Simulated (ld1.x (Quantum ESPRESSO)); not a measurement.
# Cutoff test, No (Z = 102), RRKJ

* Element: No
* Generator: ld1.x (Quantum ESPRESSO) 7.5
* Type: norm-conserving RRKJ (Kleinman–Bylander form)
* Functional: PBE
* Relativity: scalar-relativistic
* Frozen core: [Xe] 4f14 5d10
* Valence charge: 24
* Reference configuration: 5f14 6s2 6p6 6d0 7s1.5 7p0 (charge +0.5)
* Partial waves: 6s (bound): rc 1.25 bohr; 6d (bound, empty): rc 3.45 bohr; 5f (bound): rc 0.90 bohr; 6p (bound): rc 1.55 bohr
* Local potential: the p channel
* Core correction: none
* rho0: 0.005

Occupied shells without a wave of their own: 7s. They enter only through the test configuration that unscreens the potential.

The pseudo-atom Hamiltonian at the reference potential is diagonalised in spherical Bessel functions j_l(qr) that vanish at 20 bohr, with q² up to the cutoff. All-electron valence levels (Ry): 6s -4.9522, 7s -0.5038, 6d -0.2145, 5f -0.6712, 6p -2.1290, 7p -0.2093.

Q: How do the lowest levels (Ry) of each channel move with the cutoff, and are there ghosts?

A:

| cutoff (Ry) | s #1 | s #2 | s #3 | d #1 | d #2 | f #1 | f #2 | p #1 | p #2 | p #3 | Σ f·Δε (mRy) |
| --- | --- | --- | --- | --- | --- | --- | --- | --- | --- | --- | --- |
| 8 | -3.6529 | -0.3986 | -0.0795 | -0.2066 | -0.0226 | 0.0222 | 0.1222 | -1.9607 | -0.1978 | -0.0254 | 13481.6 |
| 18 | -4.4138 | -0.4553 | -0.0906 | -0.2145 | -0.0240 | 0.0222 | 0.1219 | -2.0278 | -0.2035 | -0.0272 | 11471.7 |
| 35 | -4.8248 | -0.4965 | -0.0983 | -0.2145 | -0.0240 | 0.0221 | 0.1217 | -2.1227 | -0.2094 | -0.0290 | 10017.9 |
| 55 | -4.8512 | -0.4989 | -0.0988 | -0.2145 | -0.0240 | 0.0221 | 0.1214 | -2.1254 | -0.2097 | -0.0291 | 9944.6 |
| 90 | -4.9404 | -0.5062 | -0.1001 | -0.2145 | -0.0240 | -0.0064 | 0.0274 | -2.1289 | -0.2099 | -0.0292 | 9336.0 |
| 140 | -4.9520 | -0.5069 | -0.1002 | -0.2145 | -0.0240 | -0.6270 | 0.0225 | -2.1290 | -0.2099 | -0.0292 | 621.2 |
| 230 | -4.9523 | -0.5069 | -0.1002 | -0.2145 | -0.0240 | -0.6707 | 0.0225 | -2.1291 | -0.2099 | -0.0292 | 8.9 |
| 400 | -4.9523 | -0.5069 | -0.1002 | -0.2145 | -0.0240 | -0.6714 | 0.0225 | -2.1291 | -0.2099 | -0.0292 | 0.0 |

Result: no extra level below or beside the all-electron valence levels (s, d, f, p tested); 10 mRy is reached at 230 Ry and 1 mRy at over 300 Ry.

Its largest configuration-test error is -397 meV.

The calculation behind this took 2.2 s on one thread (processor not recorded).
